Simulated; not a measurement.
Task: Successive ionisation energies (eV) of one element, from differences of total energies of ions in their ground configurations, starting at charge 46: 2605.3, 2674.7, 2744.4, 2814.1, 2884.0, 2979.2, 3051.7, 3124.6, 3197.5, 3270.6, 3689.9, 3760.7, 3830.2, 3927.9, 4000.3, 4070.9, 4529.2, 4614.0, 7481.6, 7648.9, 7816.4, 7984.0. All-electron calculation, scalar-relativistic Kohn-Sham, SCAN, spin-polarised, spherical densities, finite nucleus; open shells are filled with parallel spins first (spin-orbit coupling, left out, can overturn this in heavy ions); meta-GGA in the generalised Kohn-Sham scheme; Fermi nuclear charge, rms radius 5.8571 fm. Program: a radial shooting solver on a logarithmic mesh with Libxc functionals. Which element is it?

Result: Uranium (Z = 92). The first species listed is U46+ in [Kr] 4d10, the last U67+ in [Ar] 3d7.

Time and hardware: 23 timed runs behind this needed 0.17 to 2 s of wall time each (median 0.23 s), on one thread (processor not recorded).
